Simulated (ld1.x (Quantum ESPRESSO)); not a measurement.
Pa (Z = 91): PAW pseudisation with LDA (PZ), fully relativistic reference atom.

The input file (ld1.x (Quantum ESPRESSO) 7.5):

```
&input
   title='Pa', zed=91., rel=2, dft='PZ', iswitch=3,
   config='[Rn] 5f2 6d1 7s2 7p0', rel_dist='average',
   nld=7, rlderiv=3.15, eminld=-5.0, emaxld=5.0, deld=0.02
 /
 &inputp
   pseudotype=3, lpaw=.true., tm=.true., lloc=-1, rcloc=2.30,
   nlcc=.false.,
   which_augfun='BESSEL', rmatch_augfun=1.35,
   file_pseudopw='Pa.UPF', file_wfcaegen='ae.wfc', file_wfcncgen='nc.wfc', file_beta='beta', file_chi='chi', file_wfcusgen='us.wfc'
 /
8
6S  1  0   2.00   0.00  1.90  2.15  0.0
7S  2  0   2.00   0.00  1.90  2.15  0.0
6P  2  1   6.00   0.00  2.65  2.80  0.0
7P  3  1   0.00   0.00  2.65  2.80  0.0
6D  3  2   1.00   0.00  2.45  2.90  0.0
6D  3  2   0.00   0.20  2.45  2.90  0.0
5F  4  3   2.00   0.00  1.65  2.00  0.0
5F  4  3   0.00   1.85  1.65  2.00  0.0
 &test
   configts(1)='5f2 6s2 6p6 6d1 7s2 7p0'
 /
```

Command:

```bash
ld1.x < Pa.in > Pa.out
```

Resulting log (shortened: banner, matrices, multipoles, cross overlaps and the repeated all-electron block are left out):

```
[... start of the log left out ...]

     Wfc 6D LC norm =  0.99993859 SC norm =  0.00006133 missing  0.00000008
     Speed at rcutus      0.556 a.u.,  v/c =  0.004058,  (v/c)^2 =  0.00001647

     Wfc 6D LC norm =  0.99994620 SC norm =  0.00004927 missing  0.00000453
     Speed at rcutus      0.558 a.u.,  v/c =  0.004076,  (v/c)^2 =  0.00001661

     Wfc 5F LC norm =  0.99973986 SC norm =  0.00026013 missing  0.00000001
     Speed at rcutus      0.915 a.u.,  v/c =  0.006677,  (v/c)^2 =  0.00004458

     Wfc 5F LC norm =  0.99975465 SC norm =  0.00024426 missing  0.00000109
     Speed at rcutus      0.939 a.u.,  v/c =  0.006849,  (v/c)^2 =  0.00004692
      Wfc-us  6S rcutus= 2.147  Estimated cut-off energy=    11.71 Ry
      Wfc-us  7S rcutus= 2.147  Estimated cut-off energy=    22.49 Ry
      Wfc-us  6P rcutus= 2.827  Estimated cut-off energy=    10.92 Ry
      Wfc-us  6P rcutus= 2.827  Estimated cut-off energy=    10.61 Ry
      Wfc-us  7P rcutus= 2.827  Estimated cut-off energy=    20.29 Ry
      Wfc-us  7P rcutus= 2.827  Estimated cut-off energy=    19.09 Ry
      Wfc-us  6D rcutus= 2.898  Estimated cut-off energy=    13.47 Ry
      Wfc-us  6D rcutus= 2.898  Estimated cut-off energy=    13.39 Ry
      Wfc-us  6D rcutus= 2.898  Estimated cut-off energy=    14.63 Ry
      Wfc-us  6D rcutus= 2.898  Estimated cut-off energy=    14.31 Ry
      Wfc-us  5F rcutus= 1.992  Estimated cut-off energy=    39.88 Ry
      Wfc-us  5F rcutus= 1.992  Estimated cut-off energy=    39.79 Ry
      Wfc-us  5F rcutus= 1.992  Estimated cut-off energy=    67.17 Ry
      Wfc-us  5F rcutus= 1.992  Estimated cut-off energy=    66.57 Ry

     Required augmentation: BESSEL   radius:    1.350000
     Suggested rho cutoff for augmentation:  84.57 Ry

 %%%%%%%%%%%%%%%%%%%%%%%%%%%%%%%%%%%%%%%%%%%%%%%%%%%%%%%%%%%%%%%%%%%%%%%%%%%%%%
     Error in routine new_paw_hamiltonian (1):
     negative rho
 %%%%%%%%%%%%%%%%%%%%%%%%%%%%%%%%%%%%%%%%%%%%%%%%%%%%%%%%%%%%%%%%%%%%%%%%%%%%%%

     stopping ...
```

The run stopped because the spherical valence density built from the smooth waves and the augmentation charge turned negative at some radius.

The run took about 0.36 s on one core of a shared server CPU.
